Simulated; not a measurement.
The multiplicity was assumed; other spin states weren't computed.

B3LYP has the VWN-RPA correlation part, as in Gaussian. 

# H14N2NiO4 (charge +2) (charge 2, multiplicity 3)

Calculation: the program with B3LYP-D3(BJ)/def2-TZVP // PBE-D3(BJ)/def2-SVP.

```yaml
highest_occupied_spin_orbital: -15.70 eV
charge on the central atom (Mulliken): 0.77 e
total_energy: -1927.0039 Ha
cost: very roughly 100 core-seconds
```

Bond lengths (Å): Ni1–N2 2.085, Ni1–N6 2.086, Ni1–O10 2.116, Ni1–O13 2.116, Ni1–O16 2.128, Ni1–O19 2.128, N2–H3 1.033, N2–H4 1.033, N2–H5 1.033, N6–H7 1.033, N6–H8 1.033, N6–H9 1.033, O10–H11 0.979, O10–H12 0.979, O13–H14 0.979, O13–H15 0.979, O16–H17 0.978, O16–H18 0.979, O19–H20 0.978, O19–H21 0.979. Bond angles (°): N2–Ni1–N6 179.8, N2–Ni1–O10 87.3, N2–Ni1–O13 92.7, N2–Ni1–O16 90.9, N2–Ni1–O19 89.0, N6–Ni1–O10 92.7, N6–Ni1–O13 87.3, N6–Ni1–O16 89.2, N6–Ni1–O19 90.9, O10–Ni1–O13 179.9, O10–Ni1–O16 85.5, O10–Ni1–O19 94.4, O13–Ni1–O16 94.4, O13–Ni1–O19 85.7, O16–Ni1–O19 179.9, Ni1–N2–H3 110.9, Ni1–N2–H4 115.4, Ni1–N2–H5 113.9, H3–N2–H4 105.7, H3–N2–H5 105.7, H4–N2–H5 104.4, Ni1–N6–H7 111.0, Ni1–N6–H8 114.4, Ni1–N6–H9 115.0, H7–N6–H8 105.7, H7–N6–H9 105.7, H8–N6–H9 104.3, Ni1–O10–H11 118.6, Ni1–O10–H12 126.2, H11–O10–H12 105.3, Ni1–O13–H14 119.1, Ni1–O13–H15 125.8, H14–O13–H15 105.3, Ni1–O16–H17 125.8, Ni1–O16–H18 126.4, H17–O16–H18 104.9, Ni1–O19–H20 125.8, Ni1–O19–H21 126.4, H20–O19–H21 104.9.
Charge +2, spin multiplicity 3.
